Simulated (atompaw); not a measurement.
**Cutoff test, thorium (Th), PAW (atompaw)**

atompaw 4.2.0.5 input, output lines left out:

```
Th 90
GGA-PBESOL scalarrelativistic loggrid 2001 logderivrange -6 5 276
7 7 6 5 0 0
7 0 0
7 1 0
6 2 2
5 3 0
0 0 0
c
c
c
c
c
v
v
c
c
c
c
v
v
c
c
c
v
c
v
3
3.00 2.20 2.90 2.50
n
n
y
-0.6
n
y
-0.25
n
custom polynom2 7 10 vanderbiltortho sinc
bessel
2.70
2.95
2.20
3.00
3.00
3.00
1.25
3.00
```

The pseudo-atom Hamiltonian at the reference potential is diagonalised in spherical Bessel functions j_l(qr) that vanish at 20 bohr, with q² up to the cutoff. All-electron valence levels (Ry): 6s -4.3274, 7s -1.0998, 6p -2.6600, 7p -0.7462, 6d -1.0949, 5f -1.2250.

Task: How do the lowest levels (Ry) of each channel move with the cutoff, and are there ghosts?

Result:

```tsv
cutoff (Ry)	s #1	s #2	p #1	p #2	p #3	d #1	d #2	f #1	Σ f·Δε (mRy)
8	-4.3161	-1.0985	-2.6489	-0.7425	-0.3376	-1.0788	-0.4053	-0.3283	121.7
10	-4.3203	-1.0988	-2.6579	-0.7449	-0.3386	-1.0882	-0.4075	-0.3284	40.5
15	-4.3231	-1.0994	-2.6590	-0.7455	-0.3388	-1.0924	-0.4086	-0.3286	19.9
18	-4.3261	-1.0996	-2.6596	-0.7459	-0.3390	-1.0934	-0.4088	-0.3527	8.1
25	-4.3264	-1.0997	-2.6600	-0.7460	-0.3390	-1.0944	-0.4091	-0.9056	3.2
30	-4.3270	-1.0997	-2.6600	-0.7461	-0.3391	-1.0945	-0.4091	-1.0014	1.8
40	-4.3272	-1.0998	-2.6600	-0.7462	-0.3391	-1.0948	-0.4092	-1.0221	0.8
45	-4.3273	-1.0998	-2.6600	-0.7462	-0.3391	-1.0948	-0.4092	-1.0274	0.5
400	-4.3274	-1.0998	-2.6600	-0.7462	-0.3391	-1.0949	-0.4092	-1.2040	0.0
```

Result: no extra level below or beside the all-electron valence levels (s, p, d, f tested); 10 mRy is reached at 18 Ry and 1 mRy at 35 Ry.

The cutoffs count occupied waves only; the empty 5f level needs over 300 Ry at the loose tolerance.

The atompaw run behind this took 11 s of wall time on one thread (processor not recorded).
